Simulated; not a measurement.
Molecular dynamics of C3H6Cl2Si

Input:

```yaml
crystal:
  periodic: [false, false, false]
  atoms:
    - { symbol: C, position_ang: [-0.882664, -0.889484, 1.421665] }
    - { symbol: Si, position_ang: [0.51599, -0.100955, 0.455487] }
    - { symbol: Cl, position_ang: [2.334143, -0.017852, 1.514943] }
    - { symbol: C, position_ang: [0.584632, -0.178518, -1.395203] }
    - { symbol: C, position_ang: [0.223499, 1.240667, -0.798382] }
    - { symbol: Cl, position_ang: [-1.443588, 1.924432, -1.162631] }
    - { symbol: H, position_ang: [-0.725922, -1.97558, 1.539894] }
    - { symbol: H, position_ang: [-1.830843, -0.725123, 0.879272] }
    - { symbol: H, position_ang: [-0.971225, -0.437911, 2.424667] }
    - { symbol: H, position_ang: [1.527206, -0.218413, -1.963846] }
    - { symbol: H, position_ang: [-0.237886, -0.703127, -1.908291] }
    - { symbol: H, position_ang: [0.983458, 2.026464, -0.973476] }
basis:
  gaussian: { orbitals: STO-3G }
hamiltonian:
  xc: pbe
md:
  timestep: 3.0
  n_steps: 40
  ensemble: nve
  temperature: 400.0
  initial_velocities: maxwell_boltzmann
  seed: 351780
scf:
  lower_state_search: "off"
```

Launched with:

```bash
$ dft run input.yaml --threads 1 --pin off --max-ram 2048MiB --backend cpu --events-out ev --progress --plain --runs-dir out
```

It starts from a relaxed structure.

Output, in part (one step line in 2, the closing report, with atoms numbered from 0):

```
md step     0: t =     0.00 fs  T =   400.0 K  F+E_penalty+E_count = -35710.74404547 eV  E_kin = 0.517040 eV  conserved = -35710.22700547 eV  (14 SCF iters)
md step     2: t =     6.00 fs  T =   166.7 K  F+E_penalty+E_count = -35708.62556226 eV  E_kin = 0.215524 eV  conserved = -35708.41003875 eV  (17 SCF iters)
md step     4: t =    12.00 fs  T = 10125.6 K  F+E_penalty+E_count = -35703.21754728 eV  E_kin = 13.088351 eV  conserved = -35690.12919631 eV  (18 SCF iters)
md step     6: t =    18.00 fs  T = 74878.0 K  F+E_penalty+E_count = -35684.91820420 eV  E_kin = 96.787294 eV  conserved = -35588.13091052 eV  (64 SCF iters)
md step     8: t =    24.00 fs  T = 75072.1 K  F+E_penalty+E_count = -35684.50753977 eV  E_kin = 97.038194 eV  conserved = -35587.46934606 eV  (108 SCF iters)
md step    10: t =    30.00 fs  T = 76615.9 K  F+E_penalty+E_count = -35679.29007180 eV  E_kin = 99.033758 eV  conserved = -35580.25631353 eV  (63 SCF iters)
md step    12: t =    36.00 fs  T = 165924.7 K  F+E_penalty+E_count = -35661.31788416 eV  E_kin = 214.474311 eV  conserved = -35446.84357267 eV  (35 SCF iters)
md step    14: t =    42.00 fs  T = 481131.5 K  F+E_penalty+E_count = -35668.31926774 eV  E_kin = 621.910603 eV  conserved = -35046.40866458 eV  (83 SCF iters)
md step    16: t =    48.00 fs  T = 479681.2 K  F+E_penalty+E_count = -35666.57903632 eV  E_kin = 620.035923 eV  conserved = -35046.54311289 eV  (322 SCF iters)
md step    18: t =    54.00 fs  T = 478925.8 K  F+E_penalty+E_count = -35665.66972790 eV  E_kin = 619.059446 eV  conserved = -35046.61028208 eV  (492 SCF iters)
md step    20: t =    60.00 fs  T = 477727.0 K  F+E_penalty+E_count = -35664.01049099 eV  E_kin = 617.509968 eV  conserved = -35046.50052264 eV  (133 SCF iters)
md step    22: t =    66.00 fs  T = 478415.0 K  F+E_penalty+E_count = -35664.88224313 eV  E_kin = 618.399181 eV  conserved = -35046.48306254 eV  (2278 SCF iters)
md step    24: t =    72.00 fs  T = 479721.9 K  F+E_penalty+E_count = -35666.67504542 eV  E_kin = 620.088572 eV  conserved = -35046.58647344 eV  (76 SCF iters)
md step    26: t =    78.00 fs  T = 478789.2 K  F+E_penalty+E_count = -35665.41169301 eV  E_kin = 618.882893 eV  conserved = -35046.52879979 eV  (53 SCF iters)
md step    28: t =    84.00 fs  T = 477474.5 K  F+E_penalty+E_count = -35663.56200014 eV  E_kin = 617.183543 eV  conserved = -35046.37845757 eV  (53 SCF iters)
md step    30: t =    90.00 fs  T = 478353.1 K  F+E_penalty+E_count = -35664.84608333 eV  E_kin = 618.319192 eV  conserved = -35046.52689129 eV  (69 SCF iters)
md step    32: t =    96.00 fs  T = 477957.1 K  F+E_penalty+E_count = -35664.26351827 eV  E_kin = 617.807360 eV  conserved = -35046.45615863 eV  (53 SCF iters)
md step    34: t =   102.00 fs  T = 477604.3 K  F+E_penalty+E_count = -35663.78103558 eV  E_kin = 617.351252 eV  conserved = -35046.42978317 eV  (41 SCF iters)
md step    36: t =   108.00 fs  T = 477413.7 K  F+E_penalty+E_count = -35663.59697727 eV  E_kin = 617.104880 eV  conserved = -35046.49209686 eV  (39 SCF iters)
md step    38: t =   114.00 fs  T = 476447.1 K  F+E_penalty+E_count = -35662.30863471 eV  E_kin = 615.855548 eV  conserved = -35046.45308668 eV  (41 SCF iters)
md step    40: t =   120.00 fs  T = 475909.8 K  F+E_penalty+E_count = -35661.62629371 eV  E_kin = 615.161044 eV  conserved = -35046.46524980 eV  (54 SCF iters)
Total energy: -35661.62636114 eV, -1310.5405964535 hartree
Atom 0 at     3.540523    18.808807    -7.764382 Å, force    -0.000173    -0.000509     0.000276 eV/Å
Atom 1 at     0.670286    -0.105621     1.566983 Å, force    -6.812812    -0.113177    -2.208037 eV/Å
Atom 2 at     2.517516     0.079102     2.148103 Å, force     4.408468     1.316828     1.446172 eV/Å
Atom 3 at    -1.171868     1.530255     0.873767 Å, force     2.638916    -1.534183     1.481118 eV/Å
Atom 4 at    -2.034175     2.187022     0.226533 Å, force     0.524713     0.985393    -4.496371 eV/Å
Atom 5 at    -1.812648     2.666813    -1.990751 Å, force    -0.759207    -0.655878     3.775133 eV/Å
Atom 6 at    17.363682   -70.115174     8.722578 Å, force    -0.000001     0.000003     0.000000 eV/Å
Atom 7 at     1.664830    -5.382021    -2.216204 Å, force     0.000249     0.001507     0.001861 eV/Å
Atom 8 at   -75.730388  -204.774224   133.777999 Å, force    -0.000001     0.000001    -0.000000 eV/Å
Atom 9 at    85.011844     3.562362   -45.762812 Å, force    -0.000001     0.000000     0.000002 eV/Å
Atom 10 at   -45.699595   -38.824758   -50.237551 Å, force     0.000001     0.000001     0.000000 eV/Å
Atom 11 at    13.492081    17.755799     1.811148 Å, force    -0.000151     0.000015    -0.000155 eV/Å
Dipole moment:     1.230960     7.532929    -1.158777 e Å
```

All steps were run. The conserved energy changed by up to 55000 meV per atom, so the integration failed: the time step of 3 fs is too long for the fastest motions that this run met, and the later frames carry no physical meaning.

Parted: C1–Si2 1.87 → 21.29 Å, C1–H7 1.10 → 91.49 Å, C1–H8 1.10 → 24.89 Å, C1–H9 1.10 → 276.24 Å, Si2–C4 1.85 → 2.56 Å, Si2–C5 1.86 → 3.79 Å. It ends as C + C2 + Cl + ClSi + H + H + H + H + H + H. Pairs count as bonded within 1.25 times the sum of covalent radii (0.12 Å more for H–H).

Last frame:

```xyz
12
Properties=species:S:1:pos:R:3
C 3.541 18.809 -7.764
Si 0.670 -0.106 1.567
Cl 2.518 0.079 2.148
C -1.172 1.530 0.874
C -2.034 2.187 0.227
Cl -1.813 2.667 -1.991
H 17.364 -70.115 8.723
H 1.665 -5.382 -2.216
H -75.730 -204.774 133.778
H 85.012 3.562 -45.763
H -45.700 -38.825 -50.238
H 13.492 17.756 1.811
```

Run time: 6 min on 1 thread of Arm Neoverse V1 (shared host), peak memory 0.1 GiB.
